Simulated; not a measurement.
Calculated with an electronic-structure code (gas phase, PBE0-D4/def2-TZVP geometries, no zero-point term in ΔE). CCSD(T)/CBS is the MP2 limit (def2-TZVPP, def2-QZVPP) plus CCSD(T) − MP2 in def2-TZVPP, frozen cores. This one scheme is used for every species. DFT in def2-TZVPP. B3LYP here is the variant with VWN-RPA as its local correlation; programs differ in this. For Ge, Se outer-core shells are correlated without core-valence functions, which leaves a few kJ/mol of doubt a bond. Scalar relativity is left out up to krypton. Each species was taken in one conformer, which may not be the lowest.

`C#C[Se]C` + `C#[C][GeH2][OH]` → `C[Se][GeH2][OH]` + `C#CC#C`  (formal exchange of groups at the Se–C bond)

```
             level  ΔE (kJ/mol)  difference from CCSD(T)/CBS
         r2SCAN-D4       -103.6                        -21.4
           PBE0-D4        -99.9                        -17.7
          B3LYP-D4        -99.8                        -17.6
           ωB97M-V        -82.4                         -0.2
            B2PLYP        -89.5                         -7.3
            r2SCAN       -103.3                        -21.1
             B3LYP        -97.8                        -15.6
    MP2/def2-QZVPP        -83.2                         -1.0
SCS-MP2/def2-QZVPP        -76.2                          6.0
     MP2/CBS(def2)        -86.7                         -4.5
       CCSD(T)/CBS        -82.2                            0
```

Largest T1 diagnostic among the species: 0.014.

From PBE to PBE0 (25 % exact exchange), in def2-TZVPP and without D4, ΔE moves by +6.7 kJ/mol.

CCSD(T)/CBS has its own doubt, a few kJ/mol and more with outer-core shells, so smaller differences from it don't rank the levels.

Wall-clock times of runs on species here (6 to 10 atoms): PBE0-D4/def2-TZVPP single point (4 runs), 0.85 to 3.6 s each; B97M-V/def2-TZVPP single point (3 runs), 2.7 to 11 s each; PBE0-D4/def2-TZVP relaxation (4 runs), 6.5 s to 3.8 min each; PBE0-D4/def2-TZVP vibrational analysis (3 runs), 24 s to 2.4 min each. They ran on 2 to 4 threads of Arm Neoverse V1 or Arm Neoverse V2. The hosts were shared with other jobs. The program was a development build.
